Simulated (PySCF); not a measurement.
# Assignment exercise: C4HF5

Molfile (atoms numbered from 1):
```
C4HF5
     RDKit          3D

 10  9  0  0  0  0  0  0  0  0999 V2000
    1.2989    1.4466   -0.7290 F   0  0  0  0  0  0  0  0  0  0  0  0
    1.6141    0.2404   -0.2737 C   0  0  0  0  0  0  0  0  0  0  0  0
    0.7163   -0.5633    0.2970 C   0  0  0  0  0  0  0  0  0  0  0  0
    1.1528   -1.7356    0.7828 F   0  0  0  0  0  0  0  0  0  0  0  0
   -0.7113   -0.3245    0.5045 C   0  0  0  0  0  0  0  0  0  0  0  0
   -1.2355   -0.8825    1.6079 F   0  0  0  0  0  0  0  0  0  0  0  0
   -1.5240    0.3642   -0.3035 C   0  0  0  0  0  0  0  0  0  0  0  0
   -1.1569    0.8964   -1.4516 F   0  0  0  0  0  0  0  0  0  0  0  0
   -2.8018    0.5797   -0.0665 F   0  0  0  0  0  0  0  0  0  0  0  0
    2.6562   -0.0168   -0.3905 H   0  0  0  0  0  0  0  0  0  0  0  0
  1  2  1  0
  2  3  2  0
  3  4  1  0
  3  5  1  0
  5  6  1  0
  5  7  2  3
  7  8  1  0
  7  9  1  0
  2 10  1  0
M  END
```

PySCF calculation with structure optimised with GFN2-xTB and shieldings: GIAO PBE0/pcSseg-1; non-relativistic, isolated molecule, one conformer.

Chemical shifts δ = σref − σ; 13C vs TMS, all at this level.

Assign these signals to the numbered atoms. 13C{1H} NMR (computed): δ 167.8, 152.1, 151.3, 129.4.

## Answers


```tsv
δ (ppm)	atoms	environment	reason
167.8	C7	fully substituted alkene carbon	–
152.1	C3	fully substituted alkene carbon	as expected for a trigonal carbon in a double bond
151.3	C2	alkene CH	as expected for a trigonal carbon in a double bond
129.4	C5	fully substituted alkene carbon	as expected for a trigonal carbon in a double bond
```

C3 and C2 lie closer than the usual error of such a calculation, so a measured spectrum could show them in the other order.

Splittings by 19F in the carbon and heteronuclear signals aren't shown, as no couplings were computed. Shifts are as computed. Against solution values, carbons near 30 ppm lie about +3 ppm off and those near 130 ppm about +5 ppm. Of 1309 compounds with measured shifts, 239 miss one by over three times the rms of a fit or turn the order of signals round; such compounds aren't used in these exercises.

Cost: the PBE0/pcSseg-1 NMR shielding run behind this (10 atoms in its input) took 19 s of wall time on one thread of Arm Neoverse V2, with a peak memory of 0.71 GiB. The host was shared with other jobs.
